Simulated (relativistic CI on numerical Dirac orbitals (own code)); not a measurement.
Forbidden lines of Db96+

Calculated at this level of theory: Dirac-Coulomb-Breit CI, orbitals from a KLI potential per configuration, a model potential for QED, unscaled Slater integrals (own radial code, finite nucleus).

CI space (outside the closed core 1s2): 2s2 2p5, 2s 2p6, 2s2 2p4 3s, 2s2 2p4 3p, 2s2 2p4 3d, 2p6 3s, 2p6 3p, 2s 2p5 3s, 2p6 3d, 2s 2p5 3p, 2s2 2p4 4s, 2s 2p5 3d, 2s2 2p4 4p, 2s2 2p4 4d, 2s2 2p4 4f, 2s2 2p3 3s2, 2s2 2p3 3s 3p, 2s2 2p4 5s, 2s2 2p3 3s 3d, 2s2 2p4 5p, 2s2 2p3 3p2, 2s2 2p4 5d, 2s2 2p4 5f, 2s2 2p4 5g, 2s2 2p3 3p 3d, 2s 2p4 3s2, 2s2 2p3 3d2, 2s 2p5 4s, 2s 2p5 4p, 2s 2p5 4d, 2s 2p4 3s 3p, 2s 2p5 4f, 2s 2p4 3s 3d, 2s 2p4 3p2, 2s 2p4 3p 3d, 2s 2p5 5s. Levels of other configurations are missing.

```tsv
λ vac (nm)	Lower	Upper	Type	A (s⁻¹)	gf	Branching (%)
0.03692	2s2 2p5 2P°_3/2 [1]	2s2 2p4 4p 2D°_5/2 [196]	E2	3.79e+12	4.64e-04	2.1
0.03693	2s2 2p5 2P°_3/2 [1]	2s2 2p4 4p 2F°_7/2 [194]	E2	5.68e+12	9.29e-04	3.2
0.03694	2s2 2p5 2P°_3/2 [1]	2s2 2p4 4p 2D°_3/2 [192]	E2	5.46e+12	4.47e-04	3.1
0.04246	2s2 2p5 2P°_3/2 [1]	2s2 2p4 5f 2F°_7/2 [163]	E2	1.46e+13	3.17e-03	2.2
0.04262	2s2 2p5 2P°_3/2 [1]	2s2 2p4 5f 2D°_5/2 [151]	E2	4.09e+13	6.68e-03	5.8
0.04262	2s2 2p5 2P°_3/2 [1]	2s2 2p4 5f 2D°_3/2 [150]	E2	2.45e+13	2.66e-03	3.4
0.04262	2s2 2p5 2P°_3/2 [1]	2s2 2p4 5f 2F°_7/2 [148]	E2	3.34e+13	7.28e-03	4.8
0.04269	2s2 2p5 2P°_3/2 [1]	2s2 2p4 5f 4D°_1/2 [145]	E2	1.53e+13	8.38e-04	2.1
0.04367	2s2 2p5 2P°_3/2 [1]	2s 2p5 3d 2D°_5/2 [120]	E2	6.47e+13	1.11e-02	6.0
0.04369	2s2 2p5 2P°_3/2 [1]	2s 2p5 3d 2F°_7/2 [117]	E2	9.16e+13	2.10e-02	8.2
0.04386	2s2 2p5 2P°_3/2 [1]	2s 2p5 3d 2D°_3/2 [115]	E2	1.47e+14	1.70e-02	3.4
0.04390	2s2 2p5 2P°_3/2 [1]	2s 2p5 3d 4D°_7/2 [114]	E2	5.53e+13	1.28e-02	11.4
0.04390	2s2 2p5 2P°_3/2 [1]	2s 2p5 3d 2D°_5/2 [113]	E2	8.32e+13	1.44e-02	16.0
0.04437	2s2 2p5 2P°_3/2 [1]	2s 2p5 3d 2D°_3/2 [111]	E2	6.00e+13	7.08e-03	4.6
0.04439	2s2 2p5 2P°_3/2 [1]	2s 2p5 3d 2P°_1/2 [110]	E2	9.25e+13	5.47e-03	5.0
0.04439	2s2 2p5 2P°_3/2 [1]	2s 2p5 3d 2F°_5/2 [109]	E2	4.17e+13	7.39e-03	3.7
0.04461	2s2 2p5 2P°_3/2 [1]	2s 2p5 3d 4D°_5/2 [108]	E2	4.32e+13	7.74e-03	8.2
0.04463	2s2 2p5 2P°_3/2 [1]	2s 2p5 3d 2F°_7/2 [106]	E2	8.67e+13	2.07e-02	15.2
0.04600	2s2 2p5 2P°_3/2 [1]	2s2 2p4 3p 2P°_1/2 [82]	E2	6.43e+12	4.08e-04	7.3
0.04617	2s2 2p5 2P°_3/2 [1]	2s2 2p4 3p 2D°_5/2 [81]	E2	8.03e+12	1.54e-03	9.2
0.04621	2s2 2p5 2P°_3/2 [1]	2s2 2p4 3p 2F°_7/2 [79]	E2	1.07e+13	2.75e-03	13.6
0.04621	2s2 2p5 2P°_3/2 [1]	2s2 2p4 3p 2D°_3/2 [78]	E2	1.05e+13	1.34e-03	13.0
0.04622	2s2 2p5 2P°_3/2 [1]	2s2 2p4 3p 4D°_5/2 [76]	E2	2.65e+12	5.09e-04	3.5
0.04732	2s2 2p5 2P°_3/2 [1]	2s2 2p4 4f 2D°_5/2 [73]	E2	5.96e+13	1.20e-02	4.7
0.04732	2s2 2p5 2P°_3/2 [1]	2s2 2p4 4f 2D°_3/2 [72]	E2	3.83e+13	5.14e-03	3.0
0.04733	2s2 2p5 2P°_3/2 [1]	2s2 2p4 4f 2F°_7/2 [71]	E2	5.39e+13	1.45e-02	4.2
0.04801	2s2 2p5 2P°_3/2 [1]	2s2 2p4 4p 2P°_3/2 [51]	E2	4.65e+12	6.42e-04	2.5
0.06264	2s2 2p5 2P°_1/2 [2]	2s2 2p4 3d 2F_5/2 [93]	M2	2.04e+12	7.21e-04	26.8
0.06286	2s2 2p5 2P°_3/2 [1]	2s2 2p4 3d 2F_7/2 [21]	M2	2.16e+12	1.03e-03	62.5
0.06477	2s2 2p5 2P°_3/2 [1]	2s2 2p4 3p 2P°_3/2 [13]	E2	1.41e+13	3.56e-03	16.4
0.06480	2s2 2p5 2P°_1/2 [2]	2s2 2p4 3p 2D°_5/2 [81]	E2	8.57e+12	3.24e-03	9.9
0.06481	2s2 2p5 2P°_1/2 [2]	2s2 2p4 3p 4S°_3/2 [80]	E2	7.79e+12	1.96e-03	9.5
0.06505	2s2 2p5 2P°_3/2 [1]	2s2 2p4 3p 2D°_5/2 [11]	E2	4.44e+12	1.69e-03	6.3
0.06506	2s2 2p5 2P°_3/2 [1]	2s2 2p4 3p 4D°_7/2 [10]	E2	4.34e+12	2.20e-03	6.1
0.07277	2s2 2p4 3p 2D°_5/2 [7]	2s2 2p3 3p2 2P°_3/2 [218]	E2	2.06e+13	6.53e-03	35.4
0.07301	2s2 2p5 2P°_1/2 [2]	2s2 2p4 3p 2P°_3/2 [33]	E2	4.29e+12	1.37e-03	24.4
0.07314	2s2 2p5 2P°_3/2 [1]	2s2 2p4 3p 2P°_1/2 [9]	E2	9.74e+12	1.56e-03	88.6
0.07343	2s2 2p5 2P°_1/2 [2]	2s2 2p4 3p 2F°_5/2 [32]	E2	7.61e+12	3.69e-03	76.6
0.07346	2s2 2p5 2P°_1/2 [2]	2s2 2p4 3p 4D°_3/2 [31]	E2	3.34e+12	1.08e-03	39.1
0.07359	2s2 2p5 2P°_3/2 [1]	2s2 2p4 3p 4P°_3/2 [8]	E2	3.80e+12	1.23e-03	61.5
0.07360	2s2 2p5 2P°_3/2 [1]	2s2 2p4 3p 2D°_5/2 [7]	E2	1.32e+13	6.43e-03	96.8
0.12640	2s2 2p4 3d 2F_7/2 [15]	2s2 2p4 5g 2H_11/2 [149]	E2	8.54e+12	2.46e-02	2.1
0.12645	2s2 2p4 3d 2D_3/2 [19]	2s2 2p4 5g 2G_7/2 [164]	E2	8.37e+12	1.61e-02	2.1
0.13199	2s2 2p4 3d 4F_9/2 [20]	2s2 2p4 5g 4H_13/2 [156]	E2	9.21e+12	3.37e-02	2.4
0.13227	2s2 2p4 3d 2D_5/2 [25]	2s2 2p4 5g 2G_9/2 [165]	E2	9.12e+12	2.39e-02	2.4
```

Terms are leading LS components. Brackets give the number of a level in order of energy, since labels repeat. The list gives strong lines, with weight on those to low levels, among the lowest 238 of 1520 levels, so that lines to higher ones, which can be the strongest, are missing. Levels whose partners in the same complex of configurations lie outside the list can be far off, and so can their lines. Rates are taken at the computed energies, electric ones in the length gauge.

At this charge energies of transitions that change n are usually good to better than 1 %, and those within a shell (Δn = 0) to a few per cent.

LS names give the leading component of a level, which can be under half, so a name can repeat, a term be missing and a line seem to break the LS rules.

The run behind this took 2.1 s on one thread (processor not recorded).
